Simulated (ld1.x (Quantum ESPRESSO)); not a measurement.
## Lu: PAW pseudisation with PBEsol, scalar-relativistic reference atom.

```
Element                 : Lu (Z = 71)
Generator               : ld1.x (Quantum ESPRESSO) 7.5
Type                    : PAW
Functional              : PBEsol
Relativity              : scalar-relativistic
Frozen core             : [Xe]
Valence charge          : 17
Reference configuration : 4f13.5 5d1.5 6s2 6p0
Partial waves           : 6s (bound): rcut 2.45, rcutus 2.70 bohr; 6s channel at 0.1 Ry: rcut 2.45, rcutus 2.70 bohr; 6p (bound, empty): rcut 3.25, rcutus 3.60 bohr; 6p channel at 2.05 Ry: rcut 3.25, rcutus 3.60 bohr; 5d (bound): rcut 1.45, rcutus 1.95 bohr; 5d channel at 0.15 Ry: rcut 1.45, rcutus 1.95 bohr; 4f (bound): rcut 0.60, rcutus 0.70 bohr; 4f channel at 3.2 Ry: rcut 0.60, rcutus 0.70 bohr
Local potential         : all-electron potential smoothed inside 3.35 bohr (lloc = -1)
Core correction         : Bessel-smoothed model core, default radius (core density twice the valence density)
Augmentation charge     : BESSEL, radius 0.55 bohr
```

**Question.** Does the generator finish with these settings?

**Answer.** Yes, a potential is produced.

**Question.** Is the overlap operator S = 1 + Σ q|β⟩⟨β| positive definite (Bessel basis up to 400 Ry)?

**Answer.** No: its lowest eigenvalue is -0.004, in the s channel, so the generalised eigenproblem breaks down once the basis is large enough.

Test run stopped at test 1 of 7 (negative rho).

The ghost test of this file was not conclusive. Its overlap operator is not positive definite in a basis up to 400 Ry (lowest eigenvalue s -0.0043), so the file is unfit for use: the generalised eigenproblem breaks down once the basis is large enough, and its test numbers describe a broken file.

Time and hardware: the calculation behind this needed 2 s on one thread (processor not recorded).
